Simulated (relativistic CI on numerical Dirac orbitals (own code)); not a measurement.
Electric-dipole transitions in Md⁴⁷⁺

Computed by Dirac-Coulomb-Breit CI, separate exchange-only KLI orbitals for each configuration, a model potential for QED, unscaled Slater integrals (own radial code, finite nucleus).

Configurations in the expansion (outside the closed core [Ar] 3d10 4p6): 4s2.4d10.4f8, 4s2.4d9.4f9, 4s2.4d8.4f10, 4s2.4d10.4f7.5s, 4s2.4d10.4f6.5s2, 4s.4d10.4f9, 4s2.4d10.4f7.6s, 4d10.4f10, 4s2.4d10.4f7.7s, 4s.4d10.4f7.5s2. Levels of other configurations are missing.

| λ vac (nm) | Lower | Upper | A (s⁻¹) | E lower (Ry) | E upper (Ry) |
| --- | --- | --- | --- | --- | --- |
| 2.8889 | 4s2.4d10.4f8 3F_4 [2] | 4s2.4d9.4f9 3H°_4 [397] | 8.51e+11 | 0.1268 | 31.6703 |
| 2.8906 | 4s2.4d10.4f8 5G_6 [1] | 4s2.4d9.4f9 5G°_6 [389] | 6.17e+10 | 0.0000 | 31.5251 |
| 2.8937 | 4s2.4d10.4f8 3F_4 [2] | 4s2.4d9.4f9 3F°_4 [394] | 1.49e+12 | 0.1268 | 31.6178 |
| 2.9020 | 4s2.4d10.4f8 3F_4 [2] | 4s2.4d9.4f9 5F°_3 [390] | 6.07e+10 | 0.1268 | 31.5281 |
| 2.9029 | 4s2.4d10.4f8 3F_4 [2] | 4s2.4d9.4f9 3F°_4 [388] | 1.64e+12 | 0.1268 | 31.5180 |
| 2.9170 | 4s2.4d10.4f8 3F_4 [2] | 4s2.4d9.4f9 3F°_4 [376] | 7.29e+10 | 0.1268 | 31.3672 |
| 2.9233 | 4s2.4d10.4f8 3F_4 [2] | 4s2.4d9.4f9 3G°_5 [371] | 5.31e+11 | 0.1268 | 31.2998 |
| 2.9279 | 4s2.4d10.4f8 5G_6 [1] | 4s2.4d9.4f9 5H°_7 [359] | 2.94e+10 | 0.0000 | 31.1235 |
| 2.9309 | 4s2.4d10.4f8 5G_6 [1] | 4s2.4d9.4f9 3G°_5 [357] | 4.27e+10 | 0.0000 | 31.0918 |
| 2.9312 | 4s2.4d10.4f8 3F_4 [2] | 4s2.4d9.4f9 3G°_5 [365] | 3.30e+11 | 0.1268 | 31.2157 |
| 2.9410 | 4s2.4d10.4f8 3P_2 [3] | 4s2.4d9.4f9 5F°_3 [390] | 2.06e+11 | 0.5433 | 31.5281 |
| 2.9429 | 4s2.4d10.4f8 3F_4 [2] | 4s2.4d9.4f9 3G°_5 [357] | 1.68e+12 | 0.1268 | 31.0918 |
| 2.9796 | 4s2.4d10.4f8 5G_6 [1] | 4s2.4d9.4f9 7G°_7 [331] | 1.77e+11 | 0.0000 | 30.5835 |
| 2.9860 | 4s2.4d10.4f8 5G_6 [1] | 4s2.4d9.4f9 7H°_7 [327] | 5.77e+11 | 0.0000 | 30.5178 |
| 2.9907 | 4s2.4d10.4f8 5G_6 [1] | 4s2.4d9.4f9 5H°_7 [325] | 5.79e+11 | 0.0000 | 30.4701 |
| 3.0165 | 4s2.4d10.4f8 7F_6 [6] | 4s2.4d9.4f9 3I°_7 [391] | 3.90e+10 | 1.3410 | 31.5501 |
| 3.0190 | 4s2.4d10.4f8 7F_6 [6] | 4s2.4d9.4f9 5G°_6 [389] | 8.04e+10 | 1.3410 | 31.5251 |
| 3.0242 | 4s2.4d10.4f8 7F_3 [7] | 4s2.4d9.4f9 5F°_3 [390] | 2.85e+11 | 1.3955 | 31.5281 |
| 3.0358 | 4s2.4d10.4f8 7F_6 [6] | 4s2.4d9.4f9 3I°_7 [375] | 3.77e+10 | 1.3410 | 31.3583 |
| 3.0487 | 4s2.4d10.4f8 5D_4 [8] | 4s2.4d9.4f9 3F°_4 [388] | 7.41e+10 | 1.6276 | 31.5180 |
| 3.0597 | 4s2.4d10.4f8 7F_6 [6] | 4s2.4d9.4f9 5H°_7 [359] | 1.61e+11 | 1.3410 | 31.1235 |
| 3.0627 | 4s2.4d10.4f8 7F_5 [5] | 4s2.4d9.4f9 5G°_6 [353] | 4.28e+10 | 1.2586 | 31.0124 |
| 3.0670 | 4s2.4d10.4f8 3F_4 [2] | 4s2.4d9.4f9 3G°_5 [310] | 1.47e+11 | 0.1268 | 29.8393 |
| 3.0672 | 4s2.4d10.4f8 3M_10 [10] | 4s2.4d9.4f9 3N°_11 [378] | 7.23e+11 | 1.7138 | 31.4243 |
| 3.0700 | 4s2.4d10.4f8 3K_8 [12] | 4s2.4d9.4f9 3L°_9 [392] | 5.49e+10 | 1.9107 | 31.5938 |
| 3.0705 | 4s2.4d10.4f8 3L_9 [14] | 4s2.4d9.4f9 3M°_10 [398] | 3.92e+11 | 1.9967 | 31.6746 |
| 3.0746 | 4s2.4d10.4f8 5G_6 [1] | 4s2.4d9.4f9 5H°_7 [308] | 5.30e+11 | 0.0000 | 29.6388 |
| 3.0748 | 4s2.4d10.4f8 7F_5 [5] | 4s2.4d9.4f9 7F°_6 [344] | 2.16e+11 | 1.2586 | 30.8952 |
| 3.0779 | 4s2.4d10.4f8 7F_6 [6] | 4s2.4d9.4f9 3I°_7 [349] | 2.06e+11 | 1.3410 | 30.9479 |
| 3.0798 | 4s2.4d10.4f8 5D_4 [8] | 4s2.4d9.4f9 3G°_5 [365] | 7.82e+10 | 1.6276 | 31.2157 |
| 3.0823 | 4s2.4d10.4f8 7F_6 [6] | 4s2.4d9.4f9 5I°_7 [345] | 1.00e+11 | 1.3410 | 30.9059 |
| 3.0834 | 4s2.4d10.4f8 7F_5 [5] | 4s2.4d9.4f9 5H°_6 [339] | 2.33e+11 | 1.2586 | 30.8126 |
| 3.0867 | 4s2.4d10.4f8 3K_8 [12] | 4s2.4d9.4f9 3L°_9 [382] | 4.24e+11 | 1.9107 | 31.4334 |
| 3.0887 | 4s2.4d10.4f8 3L_9 [14] | 4s2.4d9.4f9 3M°_10 [386] | 2.36e+11 | 1.9967 | 31.5002 |
| 3.0956 | 4s2.4d10.4f8 3I_7 [11] | 4s2.4d9.4f9 3K°_8 [363] | 2.07e+11 | 1.7490 | 31.1864 |
| 3.1017 | 4s2.4d10.4f8 3I_7 [11] | 4s2.4d9.4f9 5I°_8 [360] | 2.09e+11 | 1.7490 | 31.1285 |
| 3.1124 | 4s2.4d10.4f8 3L_9 [14] | 4s2.4d9.4f9 3M°_10 [369] | 2.47e+11 | 1.9967 | 31.2753 |
| 3.1154 | 4s2.4d10.4f8 3I_7 [11] | 4s2.4d9.4f9 3K°_8 [352] | 1.43e+11 | 1.7490 | 30.9994 |
| 3.1162 | 4s2.4d10.4f8 7F_6 [6] | 4s2.4d9.4f9 7G°_7 [331] | 1.01e+11 | 1.3410 | 30.5835 |
| 3.1250 | 4s2.4d10.4f8 3K_8 [12] | 4s2.4d9.4f9 3L°_9 [356] | 1.48e+11 | 1.9107 | 31.0708 |
| 3.1264 | 4s2.4d10.4f8 5G_6 [1] | 4s2.4d9.4f9 5H°_7 [300] | 2.53e+10 | 0.0000 | 29.1475 |
| 3.1326 | 4s2.4d10.4f8 3M_10 [10] | 4s2.4d9.4f9 3N°_11 [338] | 1.55e+11 | 1.7138 | 30.8033 |
| 3.1327 | 4s2.4d10.4f8 3H_6 [23] | 4s2.4d9.4f9 3I°_7 [391] | 8.40e+10 | 2.4609 | 31.5501 |
| 3.1527 | 4s2.4d10.4f8 3K_8 [26] | 4s2.4d9.4f9 3L°_9 [382] | 1.32e+11 | 2.5294 | 31.4334 |
| 3.1529 | 4s2.4d10.4f8 3P_2 [3] | 4s2.4d9.4f9 3D°_3 [306] | 1.17e+11 | 0.5433 | 29.4461 |

Terms are leading LS components. Brackets give the number of a level in order of energy, since labels repeat. The list gives strong lines, with weight on those to low levels, without lines whose two gauges differ by over a factor of 2.5, among the lowest 400 of 9810 levels, so that lines to higher ones, which can be the strongest, are missing. Levels whose partners in the same complex of configurations lie outside the list can be far off, and so can their lines. Rates are taken at the computed energies, electric ones in the length gauge.

At this charge energies of transitions that change n are usually good to better than 1 %, and those within a shell (Δn = 0) to a few per cent.

LS names give the leading component of a level, which can be under half, so a name can repeat, a term be missing and a line seem to break the LS rules.

The calculation behind this took 16 s on one thread (processor not recorded).
